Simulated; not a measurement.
Program: an electronic-structure code. Geometries: PBE0-D4/def2-TZVP. ΔE: electronic, gas phase. CBS: MP2 limit from def2 TZ/QZ plus the TZ coupled-cluster correction, frozen cores. This one scheme is used for every species. Functionals use def2-TZVPP. B3LYP here is the variant with VWN-RPA as its local correlation; programs differ in this. One conformer a species, not always the lowest.

Reaction (silylene formation by 1,1-elimination): `CO[SiH](O)S` → `CO[Si]O` + H₂S

| level | ΔE (kJ/mol) | difference from CCSD(T)/CBS |
| --- | --- | --- |
| PBE-D4 | 187.4 | -10.6 |
| r2SCAN-D4 | 210.9 | 12.9 |
| B3LYP-D4 | 187.0 | -11.0 |
| ωB97X-V | 203.7 | 5.7 |
| ωB97M-V | 187.6 | -10.4 |
| PBE0 | 196.8 | -1.2 |
| HF/def2-TZVPP | 195.1 | -2.9 |
| MP2/def2-TZVPP | 206.8 | 8.8 |
| SCS-MP2/def2-TZVPP | 196.7 | -1.3 |
| CCSD/def2-TZVPP | 190.2 | -7.8 |
| CCSD(T)/def2-TZVPP | 190.6 | -7.4 |
| HF/def2-QZVPP | 194.6 | -3.4 |
| MP2/def2-QZVPP | 210.9 | 12.9 |
| SCS-MP2/def2-QZVPP | 201.4 | 3.4 |
| HF/CBS(def2) | 194.5 | -3.5 |
| MP2/CBS(def2) | 214.2 | 16.2 |
| CCSD(T)/CBS | 198.0 | 0 |

Largest T1 diagnostic among the species: 0.014.

From PBE to PBE0 (25 % exact exchange), in def2-TZVPP and without D4, ΔE moves by +19.0 kJ/mol. The D4 term adds +15.4 kJ/mol with B3LYP and +8.4 kJ/mol with PBE0; it sums over pairs of atoms, weighted by their polarisabilities, and B3LYP, whose exchange is more repulsive, gets the larger term.

CCSD(T)/CBS has its own doubt, a few kJ/mol and more with outer-core shells, so smaller differences from it don't rank the levels.

Wall times of runs on species here (3 to 11 atoms): PBE-D4/def2-TZVPP single point (3 runs), 0.2 to 2.8 s each on 2 to 4 threads; r2SCAN-D4/def2-TZVPP single point (3 runs), 0.45 to 6 s each on 2 to 4 threads; CCSD(T)/def2-QZVPP single point, 8 s on 2 threads; PBE0-D4/def2-TZVP vibrational analysis (2 runs), 2.9 to 85 s each on 2 threads. The processor was Arm Neoverse V1 (where recorded). Some hosts were shared, and the program was a development build.
